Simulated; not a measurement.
Reactions of C2H7FO2Si2 (`C=C[SiH2][Si](O)(O)F`).

Isolated molecules relaxed with PBE0-D4/def2-TZVP; ΔE leaves out vibrations. CCSD(T)/CBS adds triple-zeta CCSD(T) − MP2 to the extrapolated MP2 energy (def2 sets, frozen cores). This one scheme is used for every species. Elements past krypton have def2 core potentials. For Ge, I, Se, Sn outer-core shells are correlated without core-valence functions, which leaves a few kJ/mol of doubt a bond. Scalar relativity is left out up to krypton. One conformer a species, not always the lowest.

Problem. Order these by ΔE at CCSD(T)/CBS, lowest first. (Best estimate.)
A. `C=C[SiH2][Si](O)(O)F` + `O[SiH2]F` → `C=C[SiH2]O[SiH2]F` + `O[SiH](O)F`
B. `C=C[SiH2][Si](O)(O)F` + `CO[SiH2][GeH3]` → `CO[SiH2][Si](O)(O)F` + `C=C[SiH2][GeH3]`
C. `C=C[SiH2][Si](O)(O)F` + `BN` → `BN[SiH2]C=C` + `O[SiH](O)F`
D. `C=C[SiH2][Si](O)(O)F` + HI → `C=C[SiH2]I` + `O[SiH](O)F`
E. `C=C[SiH2][Si](O)(O)F` + H₂Se → `O[Si](O)(F)[SeH]` + `C=C[SiH3]`
F. `C=C[SiH2][Si](O)(O)F` + `F[SiH](F)S` → `C=C[SiH2]S[SiH](F)F` + `O[SiH](O)F`
G. `C=C[SiH2][Si](O)(O)F` + `[OH][SnH3]` → `C=C[O][SnH3]` + `O[Si](O)(F)[SiH3]`

Solution. A (-123.9 kJ/mol), D (-106.2 kJ/mol), F (-85.9 kJ/mol), E (-70.3 kJ/mol), C (-58.8 kJ/mol), B (-1.7 kJ/mol), G (+47.4 kJ/mol).

Largest T1 diagnostic: 0.015, for `C=C[O][SnH3]`.

Wall-clock times of runs on species here: PBE0-D4/def2-TZVP vibrational analysis (14 runs), 3.6 s to 5 min each. They ran on 2 to 4 threads of AMD EPYC 7R13 or Arm Neoverse V1 (where recorded), plus one NVIDIA H100 GPU for one of the runs. Some shared hosts and GPUs; development build.
